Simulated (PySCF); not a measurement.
## Assignment exercise: C6H4ClNO2

Bonds (- single, = double, # triple, : aromatic): O1=N2 1.212 Å, N2-O3 1.212 Å, N2-C4 1.464 Å, C4:C5 1.384 Å, C5:C6 1.382 Å, C6:C7 1.389 Å, C7-Cl8 1.720 Å, C7:C9 1.389 Å, C9:C10 1.382 Å, C10:C4 1.384 Å. C5 carries H11; C6 carries H12; C9 carries H13; C10 carries H14. Formal charges: N2 +1, O3 -1.

- B97-2/pcSseg-2 with gauge-including orbitals
- geometry: PBE0-D3(BJ)/def2-TZVP
- program: PySCF 2.14.0 with density-fitted response routines
- no relativistic terms, rapidly exchanging positions averaged, gas phase, one computed conformer

Scale: 13C, 1H against TMS (reference shieldings calculated alike).

(1) Assign these signals to the numbered atoms. 13C{1H} NMR (computed): δ 155.6, 152.7, 135.9, 132.7.

(2) Assign these signals to the numbered atoms. 1H NMR (600 MHz, computed): δ 8.67 (d, 2H), 7.68 (d, 2H).

Results:

(1) 
155.6 → C7, aromatic carbon bearing chlorine
152.7 → C4, aromatic carbon bearing nitrogen: an ipso carbon deshielded by its heteroatom
135.9 → C6/C9, aromatic CH: the aromatic region
132.7 → C5/C10, aromatic CH

(2) 
```tsv
δ (ppm)	atoms	environment	reason
8.67	H11/H14	hydrogen on an aromatic CH	ring-current deshielding
7.68	H12/H13	hydrogen on an aromatic CH	–
```

Carbons that carry Cl, above all several Cl atoms, come out too deshielded, partly because spin–orbit coupling is missing. Shifts are as computed. Against solution values, carbons near 30 ppm lie about +3 ppm off and those near 130 ppm about +7 ppm; carbons on Cl a further +5 ppm. Of 1309 compounds with measured shifts, 239 miss one by over three times the rms of a fit or turn the order of signals round; such compounds aren't used in these exercises. No couplings were computed; multiplicities are counted from neighbouring protons, with m where these are inequivalent, close in shift, in a saturated or five-membered ring or joined by F or P, and br s for small geminal =CH2 splittings.

The B97-2/pcSseg-2 NMR shielding run behind this (14 atoms in its input) needed 2.6 min of wall time on 2 threads of AMD EPYC, with a peak memory of 3 GiB. The host was shared, so the time is rough.
